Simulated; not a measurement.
CH₄Cl₂OSi, SMILES `O[SiH](Cl)CCl` at its PBE0-D4/def2-TZVP geometry, where that method's forces vanish. The species carries charge 0 and has multiplicity 1.

```xyz
9

O    -1.3996   -1.2097   -0.0310
Si   -0.3704   -0.2008    0.7264
Cl   -1.3029    1.5172    1.3458
C     1.0234    0.3044   -0.4230
Cl    0.3199    0.8601   -1.9694
H    -1.7061   -0.9375   -0.9000
H     0.1340   -0.9115    1.9172
H     1.6765   -0.5407   -0.6464
H     1.6252    1.1185   -0.0195
```

(1) What forces (eV/Å) does ωB97M-V/def2-TZVPP give on these atoms? (Best estimate.)

Answers

(1) Computed: 
```
O1  -0.061 -0.017 -0.100
Si2  0.205 -0.064  0.175
Cl3 -0.020  0.043 -0.001
C4   0.123 -0.066  0.168
Cl5 -0.083  0.045 -0.124
H6  -0.007 -0.029  0.023
H7  -0.058  0.088 -0.147
H8  -0.051  0.078  0.032
H9  -0.048 -0.078 -0.025
```

Wall-clock times of runs on this molecule (9 atoms): PBE0-D4/def2-TZVPP single point, 6 s; wB97M-V/def2-TZVPP single point, 19 s; PBE0-D4/def2-TZVP relaxation, 55 s. They ran on 4 threads of Arm Neoverse N1. The hosts were shared, and the program was a development build.
